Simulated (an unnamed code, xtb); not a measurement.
Species: sum formula MnOH, charge 0, multiplicity 7. The spin state was set by rule; other spins were not relaxed. SMILES: [OH][Mn]

Atoms: Mn1, O2, H3. Bonds: Mn1-O2, O2-H3.

Optimised bond lengths (Å) and angles (degrees) at several levels: GFN-FF with xtb; GFN2-xTB with xtb; HF/def2-TZVP with the unnamed code; SVWN5/def2-TZVP with the unnamed code; PBE/def2-TZVP with the unnamed code; B3LYP-D3(BJ)/def2-TZVP with the unnamed code; PBE0/def2-TZVP with the unnamed code.

| coordinate | GFN-FF | GFN2-xTB | HF/def2-TZVP | SVWN5/def2-TZVP | PBE/def2-TZVP | B3LYP-D3(BJ)/def2-TZVP | PBE0/def2-TZVP |
|---|---|---|---|---|---|---|---|
| Mn1-O2 | 1.726 | 1.671 | [?] | 1.782 | 1.840 | 1.845 | 1.839 |
| O2-H3 | 0.980 | 0.952 | [?] | 0.968 | 0.968 | 0.957 | 0.954 |
| Mn1-O2-H3 | 140.1 | 180.0 | [?] | 171.8 | 139.8 | 145.6 | 143.7 |

What belongs in the gaps?


- Mn1-O2, HF/def2-TZVP: 1.873
- O2-H3, HF/def2-TZVP: 0.932
- Mn1-O2-H3, HF/def2-TZVP: 162.4
